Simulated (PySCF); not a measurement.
## What settings do to a single point of [Bi(CCH)3]2+

The sound run of [Bi(CCH)3]2+ (singlet) uses PySCF 2.14.0, RKS BP86, Bi def2-SVP with ECP60, C def2-SVP, H def2-SVP; non-relativistic Hamiltonian with scalar-relativistic core potentials where named; density fitting; no spin-orbit coupling, grid (50, 194), threshold 1e-8 Eh and 55 cycles, at the relaxed geometry:

```xyz
10

Bi    0.0000    0.0000   -0.7903
C     2.0684    0.0000   -0.7872
C     3.3037    0.0001   -0.7889
H     4.4013    0.0001   -0.7893
C    -1.0342    1.7913   -0.7872
C    -1.6519    2.8610   -0.7889
H    -2.2007    3.8116   -0.7893
C    -1.0342   -1.7913   -0.7872
C    -1.6518   -2.8611   -0.7889
H    -2.2006   -3.8117   -0.7893
```

There Bi1 has a Mulliken charge of 1.26 e and the dipole about the centre of mass is 0.01 D. Each run below changes one thing and starts from free metal ions and neutral atoms unless it says otherwise; with 55 cycles, smearing, a level shift and second-order steps follow where DIIS fails, and their cycles count. Energy shifts count from the sound run.

| change | outcome | cycles | energy shift (eV) | largest force component (eV/Å) | charge on Bi1 (e) | dipole about the centre of mass (D) |
| --- | --- | --- | --- | --- | --- | --- |
| start from the bare core Hamiltonian, limit 86 cycles | converged | 20 | 0.0000 | 0.01 | 1.26 | 0.01 |

Question: One further run converged with energy shift (eV) 17.03, largest force component (eV/Å) 39.64, charge on Bi1 (e) 1.67, dipole about the centre of mass (D) 4.01. Which change was it?
A. threshold 1e-05
B. H10 put 1.1 Å from Bi1, limit 82 cycles
C. grid (40, 110)

Answer: B.

Question: And the other changes listed?

Answer: 
| change | outcome | cycles | energy shift (eV) | largest force component (eV/Å) | charge on Bi1 (e) | dipole about the centre of mass (D) |
| --- | --- | --- | --- | --- | --- | --- |
| threshold 1e-05 | converged | 7 | 0.0003 | 0.03 | 1.26 | 0.03 |
| grid (40, 110) | converged | 12 | 0.0016 | 0.04 | 1.26 | 0.01 |

Unsound on purpose, so not properties of the compound: H10 put 1.1 Å from Bi1, limit 82 cycles.

Forces carry noise of the integration grid, about 0.01 to 0.03 eV/Å.

Cost: 6 timed runs behind this (inputs of 10 atoms) took 5.6 s to 2.2 min of wall time each (median 11 s), on 2 threads of Arm Neoverse V1. The hosts were shared with other jobs, which can slow a run.
